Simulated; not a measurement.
All-electron atom: Dy3+ in [Kr] 4d10 4f9 5s1.5 5p6 6p0.5 (fractional occupations, a model configuration). All-electron calculation, scalar-relativistic Kohn-Sham, PBE, spin-unpolarised, spherical densities, finite nucleus; Fermi nuclear charge, rms radius 5.2218 fm. Program: a radial shooting solver on a logarithmic mesh with Libxc functionals.

Normalised radial functions P(r) = r R(r), r in bohr:

r	4s	5s	6s
0.001033	0.1172	0.0486	0.0204
0.001203	0.1323	0.0548	0.0230
0.0014	0.1489	0.0617	0.0259
0.00163	0.1673	0.0693	0.0291
0.001898	0.1873	0.0777	0.0326
0.002209	0.2090	0.0867	0.0363
0.002572	0.2323	0.0963	0.0404
0.002994	0.2569	0.1065	0.0447
0.003485	0.2824	0.1171	0.0491
0.004057	0.3084	0.1278	0.0536
0.004724	0.3339	0.1384	0.0581
0.005499	0.3580	0.1484	0.0622
0.006402	0.3790	0.1571	0.0659
0.007453	0.3951	0.1637	0.0687
0.008746	0.4043	0.1675	0.0702
0.01018	0.4026	0.1667	0.0699
0.01185	0.3876	0.1604	0.0673
0.0138	0.3559	0.1472	0.0617
0.01606	0.3043	0.1257	0.0527
0.0187	0.2300	0.0948	0.0397
0.02177	0.1316	0.0538	0.0225
0.02534	0.0099	0.0033	0.0013
0.0295	-0.1309	-0.0552	-0.0232
0.03435	-0.2822	-0.1179	-0.0495
0.03999	-0.4300	-0.1790	-0.0751
0.04655	-0.5547	-0.2302	-0.0966
0.05419	-0.6322	-0.2614	-0.1096
0.06309	-0.6368	-0.2618	-0.1097
0.07345	-0.5471	-0.2225	-0.0930
0.0855	-0.3527	-0.1395	-0.0580
0.09954	-0.0635	-0.0173	-0.0067
0.1159	0.2842	0.1276	0.0542
0.1349	0.6258	0.2670	0.1125
0.157	0.8770	0.3637	0.1525
0.1828	0.9520	0.3805	0.1585
0.2128	0.7922	0.2934	0.1206
0.2478	0.3935	0.1054	0.0403
0.2885	-0.1779	-0.1456	-0.0656
0.3358	-0.7950	-0.3903	-0.1670
0.3909	-1.3077	-0.5463	-0.2279
0.4551	-1.5939	-0.5459	-0.2194
0.5298	-1.6060	-0.3654	-0.1327
0.6168	-1.3860	-0.0381	0.0145
0.7181	-1.0375	0.3556	0.1811
0.8359	-0.6751	0.7177	0.3161
0.9732	-0.3802	0.9658	0.3740
1.142	-0.1760	1.0572	0.3230
1.329	-0.0712	0.9871	0.1696
1.548	-0.0238	0.8079	-0.0566
1.802	-0.0064	0.5821	-0.3056
2.098	-0.0014	0.3680	-0.5213
2.442	-0.0002	0.2028	-0.6577
2.843	0.0000	0.0961	-0.6906
3.309	0.0000	0.0384	-0.6235
3.853	0.0000	0.0126	-0.4879
4.485	0.0000	0.0033	-0.3290
5.222	0.0000	0.0007	-0.1891
6.079	0.0000	0.0001	-0.0906
7.077	0.0000	0.0000	-0.0352
8.238	0.0000	0.0000	-0.0108
9.591	0.0000	0.0000	-0.0025
11.17	0.0000	0.0000	-0.0004

4s: eigenvalue -430.51 eV, 3 radial nodes at r = 0.0256, 0.102, 0.276 bohr, <r> = 0.529 bohr, 90 % of the charge inside 0.760 bohr. 5s: eigenvalue -81.954 eV, 4 radial nodes at r = 0.0256, 0.101, 0.265, 0.626 bohr, <r> = 1.27 bohr, 90 % of the charge inside 1.82 bohr. 6s (empty): eigenvalue -24.713 eV, 5 radial nodes at r = 0.0256, 0.101, 0.263, 0.609, 1.49 bohr, <r> = 2.99 bohr, 90 % of the charge inside 4.25 bohr.

Time and hardware: the calculation behind this took 0.16 s (wall time) on one thread (processor not recorded).
